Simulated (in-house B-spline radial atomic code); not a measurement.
Ionising Th³⁺ with different functionals

Computed with a radial B-spline atomic code at the basis-set limit: scalar-relativistic (spin-free X2C) Hamiltonian, Fermi nucleus of rms radius 5.7848 fm, spin-polarised at highest spin, spherical fractional occupations for the functionals, and exact exchange of hybrids averaged over the configuration. The ionisation energy is the difference of two self-consistent energies, [Rn] 5f1 → [Xe] 4f14 5d10 6s2 6p6, without Breit or QED terms; ε is the level of the shell that loses the electron (its least bound occupied spin orbital). There is no spin-orbit coupling in this Hamiltonian.

```csv
method,rung,ΔSCF (eV),-ε(5f) (eV)
PBE0,global hybrid,28.93,24.38
B3LYP,global hybrid,?,?
TPSSh,global hybrid,28.91,23.25
BHandHLYP,global hybrid,28.34,25.67
r2SCAN0,global hybrid,28.51,24.03
B97-1,global hybrid,28.94,24.08
HSE06,range-separated hybrid,28.88,23.93
wB97X,range-separated hybrid,28.71,26.79
CAM-B3LYP,range-separated hybrid,28.85,25.78
LC-wPBE,range-separated hybrid,?,?
```

(1) What does LC-wPBE give?

(2) What does B3LYP give?

(3) Among the functionals, which spreads more, the ΔSCF values or the orbital energies?

(4) How do they compare with the NIST value?

## Answers

(1) ΔSCF 28.93 eV, and -ε(5f) = 27.27 eV.

(2) ΔSCF 28.97 eV, and -ε(5f) = 24.04 eV.

(3) The orbital energies: ΔSCF values span about 0.63 eV and the orbital energies 4.02 eV; here energy differences depend much less on the functional than eigenvalues do.

(4) NIST lists 28.65 eV ± 0.025 (measured, ground level to ground level). Errors run from -0.31 to +0.32 eV; wB97X is closest (+0.06 eV), but part of that can be cancellation, since the calculations leave out spin-orbit coupling, Breit-QED terms, multiplet and fine-structure energies.

Cost: 10 timed runs behind this took 0.85 to 5.5 s of wall time each (median 1.1 s), on one thread (processor not recorded).
